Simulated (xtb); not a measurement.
F3Ti, doublet, geometry from GFN2-xTB (such geometries of metal compounds can be far from the true shape), atoms displaced at random by about 0.06 Å a coordinate; GFN2-xTB run with xtb.

A correct input:

Input for xtb:
```
$ xtb mol.xyz --gfn 2 --chrg 0 --uhf 1 --opt --json

# file mol.xyz
4

Ti     0.04257403    -0.04819104    -0.06703980
F     -1.48553233    -0.76446038     0.12988896
F      0.09331364     1.60069933    -0.61479149
F      1.40687732    -0.72760090     0.62989684
```

It converges to -16.01416 Eh.

Edit:
```diff
-$ xtb mol.xyz --gfn 2 --chrg 0 --uhf 1 --opt --json
+$ xtb mol.xyz --gfn 2 --chrg 0 --uhf 1 --opt --gnf2 --json
```

What happens when this is run?

An option is misspelt. The program ignores the option; the run is otherwise unchanged.

Edit:
```diff
-$ xtb mol.xyz --gfn 2 --chrg 0 --uhf 1 --opt --json
+$ xtb mol.xyz --gfn 2 --chrg 0 --uhf 1 --opt --iterations 3 --json
```

What happens when this is run?

--iterations 3 is too few SCF cycles. The run doesn't converge: `-1- scf: Self consistent charge iterator did not converge`.

Edit:
```diff
-$ xtb mol.xyz --gfn 2 --chrg 0 --uhf 1 --opt --json
+$ xtb mol.xyz --gfn 3 --chrg 0 --uhf 1 --opt --json
```

What does the program do after this edit?

--gfn 3 names no method. The program accepts it and gives the same energy as the correct input, -16.01416 Eh, so here the slip does no harm.
